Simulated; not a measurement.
Values are calculated unless marked as measured or tabulated.
Question: The lawrencium ion Lr3+, 100 electrons, occupied as [Rn] 5f13 7p1 (not the ground configuration). Code: a radial shooting solver on a logarithmic mesh with Libxc functionals. Model: Dirac Kohn-Sham, PBE, spin-unpolarised, spherical densities, point nucleus; open shells fill j = l - 1/2 first.

Spin-orbit splittings of the eigenvalues, e(l+1/2) - e(l-1/2), with zeta = 2 splitting/(2l+1) and mean radii in bohr:

shell  occ.  splitting (eV)  zeta (eV)  <r> j=l-1/2  <r> j=l+1/2
2p        6            6846       4564      0.03730      0.04918
3p        6            1624       1083       0.1149       0.1361
3d       10           303.4      121.4       0.1165       0.1225
4p        6           446.7      297.8       0.2619       0.3018
4d       10           77.58      31.03       0.2947       0.3059
4f       14           21.93      6.265       0.2873       0.2926
5p        6           118.8      79.17       0.5497       0.6325
5d       10           17.38      6.950       0.6856       0.7131
5f       13           2.785     0.7957       0.9435       0.9708
6p        6               ?          ?        1.273        1.519
7p        1           3.125      2.083        3.144        3.601

Estimate the 6p splitting.

Answer: 19.89 eV (zeta = 13.26 eV).

The run behind this took 0.2 s of wall time on one thread (processor not recorded).
